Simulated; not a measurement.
Results of a calculation; reference values are marked as such.
Exchange energies: the exact (Fock) value of the Kohn-Sham orbitals and density-functional approximations, as 100 (|E| - |E exact|)/|E exact|, negative where the magnitude is too small. Species: Po+ [Hg] 6p3; He [He]; Cr+ [Ar] 3d5; Cf65+ [Ar] 3d10 4s2 4p3; Cm3+ [Rn] 5f7. Code: a radial shooting solver on a logarithmic mesh with Libxc functionals. Model: non-relativistic Kohn-Sham, exchange-only LDA, spin-polarised, spherical densities, point nucleus. Every spin shell is full or empty, so the densities are truly spherical. Functionals are evaluated on that one density, not self-consistently.

functional            Po+         He       Cr+     Cf65+      Cm3+
exact (hartree)  -372.797  -0.986982  -47.4221  -319.142  -461.748
LDA                 -3.74     -13.60     -6.50     -4.87     -3.51
B88                 +0.04      +0.38     +0.27     +0.02     +0.05
PBEsol              -1.78      -5.29     -2.78     -2.26     -1.67
RPBE                -0.25      +1.01     +0.15     -0.22     -0.24
WC                  -0.63      -2.88     -1.03     -0.89     -0.58
SOGGA               -1.79      -5.50     -2.81     -2.27     -1.68
G96                 +0.45      +0.65     +0.45     +0.38     +0.47
EV93                -0.55      +5.45     +0.76     -0.19     -0.56
TPSS                -0.46      +0.70     +0.31     -0.38     -0.48
revTPSS             -0.92      +0.61     -0.43     -1.00     -0.89
r2SCAN              -0.20      +0.72     +0.16     -0.21     -0.23
MS2                 -0.69      +0.95     +0.02     -0.67     -0.68
TASK                -1.79      +0.72     -2.69     -2.16     -1.69

Cost: 5 timed runs behind this took 0.06 to 0.33 s of wall time each (median 0.17 s), on one thread (processor not recorded).
